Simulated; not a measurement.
Pa57+, configuration [Ar] 3d10 4s2 4p4 (the NIST ground configuration). All-electron calculation, non-relativistic Kohn-Sham, LB94 model potential, spin-polarised, spherical densities, point nucleus; open shells are filled with parallel spins first (spin-orbit coupling, left out, can overturn this in heavy ions); relativity is left out, which matters for an element this heavy. Program: a radial shooting solver on a logarithmic mesh with Libxc functionals.

Unscreened Slater integrals over Kohn-Sham orbitals (cm^-1). They are taken over the spin-up orbitals.

\begin{tabular}{lr}
integral & value \\ \hline
F0(4p,4p) & 611010 \\
F2(4p,4p) & 317740 \\
F0(4p,4s) & 605280 \\
G1(4p,4s) & 404390 \\
F0(4p,3d) & 775270 \\
F2(4p,3d) & 224120 \\
G1(4p,3d) & 72062 \\
G3(4p,3d) & 73104 \\
F0(4s,4s) & 600250 \\
F0(4s,3d) & 759760 \\
G2(4s,3d) & 67473 \\
F0(3d,3d) & 1427800 \\
F2(3d,3d) & 737880 \\
F4(3d,3d) & 477200 \\
\end{tabular}

Derived for the open shells (J is the average intra-shell exchange parameter used in DFT+U). 4p: J = F2/5 = 63550 cm^-1.

Time and hardware: the calculation behind this took 0.13 s of wall time on one thread (processor not recorded).
